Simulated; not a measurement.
Reactions of `OC1([SiH3])N=C1F`.

Isolated molecules relaxed with PBE0-D4/def2-TZVP; ΔE leaves out vibrations. CCSD(T)/CBS adds triple-zeta CCSD(T) − MP2 to the extrapolated MP2 energy (def2 sets, frozen cores). This one scheme is used for every species, atoms too. For atomizations the MP2-based limit and the directly extrapolated one differ by several kJ/mol either way, and by 10 to 25 for some Ge, Se and Sn compounds, so smaller differences from it don't rank the levels. Functionals use def2-TZVPP. Open shells (•) are unrestricted, without spin–orbit coupling. Spin–orbit coupling would lower the free atoms: a little for C, F, O, Si. One conformer a species, not always the lowest.

```json
{"reaction": "`OC1([SiH3])N=C1F` → `C[SiH](F)N=C=O`", "PBE-D4 (kJ/mol)": "-578", "ωB97M-V (kJ/mol)": "-604", "PBE0-D4 (kJ/mol)": "-595", "CCSD(T)/CBS(def2) (kJ/mol)": "-607"}
{"reaction": "`OC1([SiH3])N=C1F` → `OC1(F)C=N[SiH2]1`", "PBE-D4 (kJ/mol)": "-120", "ωB97M-V (kJ/mol)": "-140", "PBE0-D4 (kJ/mol)": "-133", "CCSD(T)/CBS(def2) (kJ/mol)": "-139"}
{"reaction": "`OC1([SiH3])N=C1F` → `O[SiH]1CN=C1F`", "PBE-D4 (kJ/mol)": "-261", "ωB97M-V (kJ/mol)": "-282", "PBE0-D4 (kJ/mol)": "-275", "CCSD(T)/CBS(def2) (kJ/mol)": "-284"}
{"reaction": "`OC1([SiH3])N=C1F` → 2 C• + F• + 4 H• + N• + O• + Si•", "PBE-D4 (kJ/mol)": "3888", "ωB97M-V (kJ/mol)": "3743", "PBE0-D4 (kJ/mol)": "3744", "CCSD(T)/CBS(def2) (kJ/mol)": "3718"}
{"reaction": "`OC1([SiH3])N=C1F` + H₂O → `OC1(O)N=C1F` + SiH₄", "PBE-D4 (kJ/mol)": "23", "ωB97M-V (kJ/mol)": "20", "PBE0-D4 (kJ/mol)": "19", "CCSD(T)/CBS(def2) (kJ/mol)": "34"}
{"reaction": "`OC1([SiH3])N=C1F` → `FC1N=C[SiH2]O1`", "PBE-D4 (kJ/mol)": "-262", "ωB97M-V (kJ/mol)": "-290", "PBE0-D4 (kJ/mol)": "-283", "CCSD(T)/CBS(def2) (kJ/mol)": "-294"}
{"reaction": "`OC1([SiH3])N=C1F` → `N#COC(F)[SiH3]`", "PBE-D4 (kJ/mol)": "-56", "ωB97M-V (kJ/mol)": "-76", "PBE0-D4 (kJ/mol)": "-61", "CCSD(T)/CBS(def2) (kJ/mol)": "-77"}
{"reaction": "`OC1([SiH3])N=C1F` → `O[SiH]1C=C(F)N1`", "PBE-D4 (kJ/mol)": "-337", "ωB97M-V (kJ/mol)": "-363", "PBE0-D4 (kJ/mol)": "-359", "CCSD(T)/CBS(def2) (kJ/mol)": "-364"}
{"reaction": "`OC1([SiH3])N=C1F` → `FC1([SiH3])N=CO1`", "PBE-D4 (kJ/mol)": "-58", "ωB97M-V (kJ/mol)": "-68", "PBE0-D4 (kJ/mol)": "-64", "CCSD(T)/CBS(def2) (kJ/mol)": "-65"}
{"reaction": "`OC1([SiH3])N=C1F` → `OC(F)=C=N[SiH3]`", "PBE-D4 (kJ/mol)": "-73", "ωB97M-V (kJ/mol)": "-75", "PBE0-D4 (kJ/mol)": "-73", "CCSD(T)/CBS(def2) (kJ/mol)": "-71"}
```

Largest T1 diagnostic: 0.015, for `FC1([SiH3])N=CO1`.

Wall-clock times of runs on species here (3 to 10 atoms): PBE-D4/def2-TZVPP single point (12 runs), 0.25 to 3.2 s each; PBE0-D4/def2-TZVPP single point (12 runs), 0.2 to 4.9 s each; B97M-V/def2-TZVPP single point (7 runs), 0.55 to 9.5 s each; PBE0-D4/def2-TZVP relaxation (12 runs), 0.8 to 67 s each; PBE0-D4/def2-TZVP vibrational analysis (7 runs), 0.8 s to 2.9 min each; CCSD(T)/def2-TZVPP single point (12 runs), 0.3 s to 4.3 min each. They ran on 2 to 4 threads of various AMD EPYC, Arm Neoverse and Intel Xeon processors (where recorded). Some hosts were shared, so the times are rough. The program was a development build.
